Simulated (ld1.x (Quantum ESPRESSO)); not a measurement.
Building the ultrasoft potential for carbon (PBE, non-relativistic).

ld1.x (Quantum ESPRESSO) 7.5 was run on this input:

```
&input
   title='C', zed=6., rel=0, dft='PBE', iswitch=3,
   config='[He] 2s2 2p2 3d-2',
   nld=3, rlderiv=2.25, eminld=-3.0, emaxld=5.0, deld=0.02
 /
 &inputp
   pseudotype=3, tm=.true., lloc=-1, rcloc=1.25,
   nlcc=.true., new_core_ps=.true.,
   file_pseudopw='C.UPF', file_wfcaegen='ae.wfc', file_wfcncgen='nc.wfc', file_beta='beta', file_chi='chi', file_wfcusgen='us.wfc'
 /
6
2S  1  0   2.00   0.00  1.25  1.45  0.0
2S  1  0   0.00  -0.70  1.25  1.45  0.0
2P  2  1   2.00   0.00  1.45  1.95  0.0
2P  2  1   0.00   0.05  1.45  1.95  0.0
3D  3  2  -2.00   0.40  1.60  2.05  0.0
3D  3  2  -2.00   1.10  1.60  2.05  0.0
 &test
   configts(1)='2s2 2p2'
 /
```

Command:

```bash
ld1.x < C.in > C.out
```

The program printed (shortened: banner, matrices, multipoles, cross overlaps and the repeated all-electron block are left out):

```
Program LD1 v.7.5
     --------------------------- All-electron run ----------------------------

     C

     atomic number is  6.00
     dft =PBE   lsd =0 sic =0 latt =0  beta=0.20 tr2=1.0E-14
     Exchange-correlation= PBE
                           (   1   4   3   4   0   0   0)
     mesh =1073 r(mesh) = 100.30751 a.u. xmin = -7.00 dx = 0.01250
     1 Ry =  13.60569312 eV

     n l     nl                  e(Ry)          e(Ha)          e(eV)
     1 0     1S 1( 2.00)       -20.0841       -10.0421      -273.2582
     2 0     2S 1( 2.00)        -1.0098        -0.5049       -13.7391
     2 1     2P 1( 2.00)        -0.3887        -0.1944        -5.2888

     final scf error:  8.6E-15 reached in  35 iterations

     Etot =     -75.496848 Ry,     -37.748424 Ha,   -1027.186943 eV

     Ekin =      75.233286 Ry,      37.616643 Ha,    1023.600998 eV
     Encl =    -175.955993 Ry,     -87.977997 Ha,   -2394.003250 eV
     Eh   =      35.376254 Ry,      17.688127 Ha,     481.318457 eV
     Exc  =     -10.150394 Ry,      -5.075197 Ha,    -138.103149 eV

     normalization and overlap integrals

     s(1S/1S) =  1.000000  <r> =   0.2708  <r2> =    0.0994  r(max) =   0.1730
     s(2S/2S) =  1.000000  <r> =   1.5723  <r2> =    2.9943  r(max) =   1.2162
     s(2P/2P) =  1.000000  <r> =   1.7997  <r2> =    4.2578  r(max) =   1.2011

     ------------------------ End of All-electron run ------------------------

     --------------------- Generating US pseudopotential ---------------------

      Generating local potential from pseudized AE potential:
      Matching radius rcloc =   1.2500

      Local pseudo, rcloc= 1.263 Estimated cut-off energy=    15.07 Ry

      Computing core charge for nlcc:

       r > 0.52 : true rho core
      Core charge pseudized with two Bessel functions
      Integrated core pseudo-charge :   1.16

      Wfc   2S  rcut= 1.263  Using Troullier-Martins method
      Wfc-us  2S rcutus= 1.467  Estimated cut-off energy=    21.51 Ry

      Wfc   2S  rcut= 1.263  Using Troullier-Martins method
      Wfc-us  2S rcutus= 1.467  Estimated cut-off energy=    22.22 Ry

      Wfc   2P  rcut= 1.467  Using Troullier-Martins method
      Wfc-us  2P rcutus= 1.931  Estimated cut-off energy=    20.89 Ry

      Wfc   2P  rcut= 1.467  Using Troullier-Martins method
      Wfc-us  2P rcutus= 1.931  Estimated cut-off energy=    23.15 Ry

      Wfc   3D  rcut= 1.581  Using Troullier-Martins method
      Wfc-us  3D rcutus= 2.030  Estimated cut-off energy=    25.03 Ry

      Wfc   3D  rcut= 1.581  Using Troullier-Martins method
      Wfc-us  3D rcutus= 2.030  Estimated cut-off energy=    25.77 Ry

     ------------------- End of pseudopotential generation -------------------

     Computing logarithmic derivative in   2.25807
     Computing logarithmic derivative in   2.25807
     Computing the partial wave expansion
     R is outside the sphere for l=    0 j= 0.00
     R is outside the sphere for l=    0 j= 0.00
     R is outside the sphere for l=    1 j= 0.00
     R is outside the sphere for l=    1 j= 0.00
     R is outside the sphere for l=    2 j= 0.00
     R is outside the sphere for l=    2 j= 0.00

     ---------------------- Testing the pseudopotential ----------------------

     C

     atomic number is  6.00   valence charge is  4.00
     dft =PBE   lsd =0 sic =0 latt =0  beta=0.20 tr2=1.0E-14
     mesh =1073 r(mesh) = 100.30751 xmin = -7.00 dx = 0.01250

     n l     nl             e AE (Ry)        e PS (Ry)    De AE-PS (Ry)
     1 0     2S   1( 2.00)       -1.00980       -1.00980        0.00000
     2 1     2P   1( 2.00)       -0.38872       -0.38872        0.00000

     eps = 2.7E-19  iter =  1

     Etot =     -75.496848 Ry,     -37.748424 Ha,   -1027.186943 eV
     Etotps =   -13.359785 Ry,      -6.679893 Ha,    -181.769138 eV

     Ekin =       4.963494 Ry,       2.481747 Ha,      67.531777 eV
     Encl =     -23.316574 Ry,     -11.658287 Ha,    -317.238147 eV
     Ehrt =       8.743269 Ry,       4.371635 Ha,     118.958236 eV
     Ecxc =      -5.567216 Ry,      -2.783608 Ha,     -75.745828 eV
     (Ecc =      -2.574484 Ry,      -1.287242 Ha,     -35.027639 eV)
     Epseu=       1.817241 Ry,       0.908621 Ha,      24.724824 eV

     ---------------------- End of pseudopotential test ----------------------
```

The ghost test of this file was not conclusive. Its overlap operator is not positive definite in a basis up to 400 Ry (lowest eigenvalue d -1.72), so the file is unfit for use: the generalised eigenproblem breaks down once the basis is large enough, and its test numbers describe a broken file.

Generation and configuration tests took about 1.8 s on one core of a shared server CPU.

Transferability test of the new file with ld1.x, input:

```
&input
   title='C', zed=6., rel=0, dft='PBE', iswitch=2,
   config='[He] 2s2 2p2 3d-2'
 /
 &test
   file_pseudo='C.UPF', nconf=8,
   configts(1)='2s2 2p2',
   configts(2)='2s2 2p1',
   configts(3)='2s2 2p0',
   configts(4)='2s1 2p0',
   configts(5)='2s2 2p1.5',
   configts(6)='2s2 2p2.3',
   configts(7)='2s1 2p3',
   configts(8)='2s1 2p2'
 /
```

```bash
ld1.x < C.test.in > C.test.out
```

Pseudopotential blocks of its output, shortened (energy terms left out):

```
     ---------------------- Testing the pseudopotential ----------------------

     n l     nl             e AE (Ry)        e PS (Ry)    De AE-PS (Ry)
     1 0     2S   1( 2.00)       -1.00980       -1.00980        0.00000
     2 1     2P   1( 2.00)       -0.38872       -0.38872        0.00000

     eps = 2.7E-16  iter =  1

     Etot =     -75.496848 Ry,     -37.748424 Ha,   -1027.186943 eV
     Etotps =   -13.359785 Ry,      -6.679893 Ha,    -181.769139 eV

     ---------------------- End of pseudopotential test ----------------------

          ---------------------- Testing the pseudopotential ----------------------

     n l     nl             e AE (Ry)        e PS (Ry)    De AE-PS (Ry)
     1 0     2S   1( 2.00)       -1.89219       -1.89170       -0.00049
     2 1     2P   1( 1.00)       -1.25009       -1.24810       -0.00199

     eps = 1.5E-16  iter =  9

     Etot =     -74.698268 Ry,     -37.349134 Ha,   -1016.321707 eV
     Etotps =   -12.561854 Ry,      -6.280927 Ha,    -170.912725 eV
     dEtot_ae =       0.798580 Ry
     dEtot_ps =       0.797932 Ry,   Delta E=       0.000648 Ry

     ---------------------- End of pseudopotential test ----------------------

          ---------------------- Testing the pseudopotential ----------------------

     n l     nl             e AE (Ry)        e PS (Ry)    De AE-PS (Ry)
     1 0     2S   1( 2.00)       -2.96647       -2.96131       -0.00516  !
     2 1     2P   1( 0.00)       -2.33488       -2.32284       -0.01204  !

     eps = 9.2E-17  iter = 10

     Etot =     -72.922568 Ry,     -36.461284 Ha,    -992.162078 eV
     Etotps =   -10.792093 Ry,      -5.396046 Ha,    -146.833901 eV
     dEtot_ae =       2.574280 Ry
     dEtot_ps =       2.567693 Ry,   Delta E=       0.006587 Ry

     ---------------------- End of pseudopotential test ----------------------

          ---------------------- Testing the pseudopotential ----------------------

     n l     nl             e AE (Ry)        e PS (Ry)    De AE-PS (Ry)
     1 0     2S   1( 1.00)       -4.12179       -4.11377       -0.00802  !
     2 1     2P   1( 0.00)       -3.53530       -3.51285       -0.02244  !

     eps = 7.2E-16  iter =  8

     Etot =     -69.381938 Ry,     -34.690969 Ha,    -943.989360 eV
     Etotps =    -7.258181 Ry,      -3.629090 Ha,     -98.752582 eV
     dEtot_ae =       6.114910 Ry
     dEtot_ps =       6.101604 Ry,   Delta E=       0.013305 Ry

     ---------------------- End of pseudopotential test ----------------------

          ---------------------- Testing the pseudopotential ----------------------

     n l     nl             e AE (Ry)        e PS (Ry)    De AE-PS (Ry)
     1 0     2S   1( 2.00)       -1.42320       -1.42319       -0.00001
     2 1     2P   1( 1.50)       -0.78821       -0.78773       -0.00048

     eps = 5.9E-16  iter =  9

     Etot =     -75.205419 Ry,     -37.602710 Ha,   -1023.221858 eV
     Etotps =   -13.068448 Ry,      -6.534224 Ha,    -177.805294 eV
     dEtot_ae =       0.291428 Ry
     dEtot_ps =       0.291337 Ry,   Delta E=       0.000091 Ry

     ---------------------- End of pseudopotential test ----------------------

          ---------------------- Testing the pseudopotential ----------------------

     n l     nl             e AE (Ry)        e PS (Ry)    De AE-PS (Ry)
     1 0     2S   1( 2.00)       -0.79468       -0.79460       -0.00008
     2 1     2P   1( 2.30)       -0.18427       -0.18432        0.00005

     eps = 3.1E-15  iter =  8

     Etot =     -75.582053 Ry,     -37.791027 Ha,   -1028.346222 eV
     Etotps =   -13.445002 Ry,      -6.722501 Ha,    -182.928568 eV
     dEtot_ae =      -0.085205 Ry
     dEtot_ps =      -0.085216 Ry,   Delta E=       0.000011 Ry

     ---------------------- End of pseudopotential test ----------------------

          ---------------------- Testing the pseudopotential ----------------------

     n l     nl             e AE (Ry)        e PS (Ry)    De AE-PS (Ry)
     1 0     2S   1( 1.00)       -1.04274       -1.04222       -0.00052
     2 1     2P   1( 3.00)       -0.41995       -0.42033        0.00039

     eps = 7.5E-15  iter =  8

     Etot =     -74.874839 Ry,     -37.437420 Ha,   -1018.724086 eV
     Etotps =   -12.738228 Ry,      -6.369114 Ha,    -173.312418 eV
     dEtot_ae =       0.622009 Ry
     dEtot_ps =       0.621558 Ry,   Delta E=       0.000451 Ry

     ---------------------- End of pseudopotential test ----------------------

          ---------------------- Testing the pseudopotential ----------------------

     n l     nl             e AE (Ry)        e PS (Ry)    De AE-PS (Ry)
     1 0     2S   1( 1.00)       -1.89887       -1.89907        0.00020
     2 1     2P   1( 2.00)       -1.25677       -1.25705        0.00028

     eps = 8.3E-15  iter =  8

     Etot =     -74.056137 Ry,     -37.028068 Ha,   -1007.585070 eV
     Etotps =   -11.919023 Ry,      -5.959512 Ha,    -162.166570 eV
     dEtot_ae =       1.440711 Ry
     dEtot_ps =       1.440762 Ry,   Delta E=      -0.000051 Ry

     ---------------------- End of pseudopotential test ----------------------
```
